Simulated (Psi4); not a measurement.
Someone meant to run BLYP/3-21G run with Psi4 on IK (SMILES [K][I]), singlet, at a GFN2-xTB geometry (such geometries of metal compounds can be far from the true shape) (all electrons, no relativity).

Psi4 was given this input:
```
memory 2 GB

molecule {
0 1
K    -0.00000000   -0.00000000   -2.32381628
I     0,00000000    0.00000000    0.83306621
}

set basis 3-21g
set scf_type pk

energy('blyp')
print_variables()
```

It wrote (shortened):

```
Traceback (most recent call last):
  File "psi4", line 375, in <module>
  File "<string>", line 15, in <module>
  File "site-packages/psi4/driver/molutil.py", line 285, in geometry
  File "site-packages/qcelemental/molparse/from_string.py", line 263, in from_string
  File "site-packages/qcelemental/molparse/from_string.py", line 237, in from_string
  File "site-packages/qcelemental/molparse/from_string.py", line 218, in parse_as_psi4_ish

qcelemental.exceptions.MoleculeFormatError: Unprocessable Molecule remnants under [psi4, xyz, xyz+, psi4+]:
I     0,00000000    0.00000000    0.83306621

Printing out the relevant lines from the Psithon --> Python processed input file:
    from psi4.driver.wrapper_database import database, db, DB_RGT, DB_RXN
    from psi4.driver.wrapper_autofrag import auto_fragments
    psi4_io = core.IOManager.shared_object()
    core.set_memory_bytes(2000000000)

--> geometry("""
    0 1
    K    -0.00000000   -0.00000000   -2.32381628
    I     0,00000000    0.00000000    0.83306621
    """)
    core.IO.set_default_namespace("")

!------------------------------------------------------------------!
!                                                                  !
!  Unprocessable Molecule remnants under [psi4, xyz, xyz+, psi4+]: !
! I     0,00000000    0.00000000    0.83306621                     !
!                                                                  !
!------------------------------------------------------------------!
```

### Question
Find the mistake and give the fix.

### Answer
A coordinate of atom 2 has a decimal comma. The program stops before any SCF cycle: `qcelemental.exceptions.MoleculeFormatError: Unprocessable Molecule remnants under [psi4, xyz, xyz+, psi4+]:`. Mend: use a decimal point.
```diff
-I     0,00000000    0.00000000    0.83306621
+  I     0.00000000    0.00000000    0.83306621
 }
```
The mended run converges to -7487.52026 Eh.
